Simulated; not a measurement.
Reactions of CH₄BFOS, SMILES `OBC(F)S`.

Gas-phase electronic energies from the program, PBE0-D4/def2-TZVP geometries. CBS: MP2 limit from def2 TZ/QZ plus the TZ coupled-cluster correction, frozen cores. This one scheme is used for every species, atoms too. Functionals use def2-TZVPP. No spin–orbit coupling; open shells (•) take unrestricted orbitals. Spin–orbit coupling would lower the free atoms: a little for B, C, F, O, S. Bonds to Ga, Se are less sure, by a few kJ/mol each and by 10 to 20 or more in all where they break to atoms, as the def2 sets lack core-valence functions. Scalar relativity is left out up to krypton. One conformer a species, not always the lowest. Close contacts that the SMILES don't draw, and that count in the energies: Ga···O 2.21 Å in `OB[NH][GaH2]`.

```json
{"reaction": "`OBC(F)S` → B• + C• + F• + 4 H• + O• + S•", "HF/CBS(def2) (kcal/mol)": "576.2", "MP2/CBS(def2) (kcal/mol)": "827.0", "PBE0-D4 (kcal/mol)": "808.9", "CCSD(T)/CBS(def2) (kcal/mol)": "805.1"}
{"reaction": "`OBC(F)S` + `C=C(N)S` → `C=C(N)SBO` + `FCS`", "HF/CBS(def2) (kcal/mol)": "-17.7", "MP2/CBS(def2) (kcal/mol)": "-21.1", "PBE0-D4 (kcal/mol)": "-20.6", "CCSD(T)/CBS(def2) (kcal/mol)": "-20.0"}
{"reaction": "`OBC(F)S` + CH₄ → `CC(S)BO` + H–F", "HF/CBS(def2) (kcal/mol)": "-2.8", "MP2/CBS(def2) (kcal/mol)": "-11.7", "PBE0-D4 (kcal/mol)": "-6.8", "CCSD(T)/CBS(def2) (kcal/mol)": "-8.9"}
{"reaction": "`OBC(F)S` + CH₃SH → `CSBO` + `FCS`", "HF/CBS(def2) (kcal/mol)": "-15.3", "MP2/CBS(def2) (kcal/mol)": "-16.3", "PBE0-D4 (kcal/mol)": "-16.0", "CCSD(T)/CBS(def2) (kcal/mol)": "-15.1"}
{"reaction": "`OBC(F)S` → `COB(F)S`", "HF/CBS(def2) (kcal/mol)": "-62.5", "MP2/CBS(def2) (kcal/mol)": "-58.5", "PBE0-D4 (kcal/mol)": "-56.9", "CCSD(T)/CBS(def2) (kcal/mol)": "-57.4"}
{"reaction": "`OBC(F)S` → `OCB(F)S`", "HF/CBS(def2) (kcal/mol)": "-26.6", "MP2/CBS(def2) (kcal/mol)": "-26.4", "PBE0-D4 (kcal/mol)": "-26.1", "CCSD(T)/CBS(def2) (kcal/mol)": "-25.7"}
{"reaction": "`OBC(F)S` + `[SiH3]N[SiH3]` → `OBN([SiH3])[SiH3]` + `FCS`", "HF/CBS(def2) (kcal/mol)": "-25.7", "MP2/CBS(def2) (kcal/mol)": "-25.3", "PBE0-D4 (kcal/mol)": "-24.2", "CCSD(T)/CBS(def2) (kcal/mol)": "-24.6"}
{"reaction": "`OBC(F)S` + HCl → `OBC(F)Cl` + H₂S", "HF/CBS(def2) (kcal/mol)": "1.9", "MP2/CBS(def2) (kcal/mol)": "4.1", "PBE0-D4 (kcal/mol)": "3.6", "CCSD(T)/CBS(def2) (kcal/mol)": "3.7"}
{"reaction": "`OBC(F)S` + H₂Se → `FC(S)[SeH]` + `BO`", "HF/CBS(def2) (kcal/mol)": "16.7", "MP2/CBS(def2) (kcal/mol)": "13.7", "PBE0-D4 (kcal/mol)": "16.1", "CCSD(T)/CBS(def2) (kcal/mol)": "15.2"}
{"reaction": "`OBC(F)S` + `[NH2][GaH2]` → `OB[NH][GaH2]` + `FCS`", "HF/CBS(def2) (kcal/mol)": "-24.1", "MP2/CBS(def2) (kcal/mol)": "-21.9", "PBE0-D4 (kcal/mol)": "-21.3", "CCSD(T)/CBS(def2) (kcal/mol)": "-21.4"}
```

Largest T1 diagnostic: 0.014, for `[NH2][GaH2]`.

Wall-clock times of runs on species here (2 to 13 atoms): PBE0-D4/def2-TZVPP single point (21 runs), 0.15 to 7 s each on 2 to 4 threads; CCSD(T)/def2-TZVPP single point (21 runs), 0.25 s to 5.2 min each on 2 to 4 threads, plus one NVIDIA H100 GPU for 2 of the runs; PBE0-D4/def2-TZVP relaxation (21 runs), 0.6 s to 1.8 min each on 2 to 4 threads, plus one NVIDIA H100 GPU for one of the runs; PBE0-D4/def2-TZVP vibrational analysis (17 runs), 1.2 s to 4.3 min each on 2 to 4 threads. They ran on various AMD EPYC, Arm Neoverse and Intel Xeon processors (where recorded). Some hosts and some GPUs were shared with other jobs. The program was a development build.
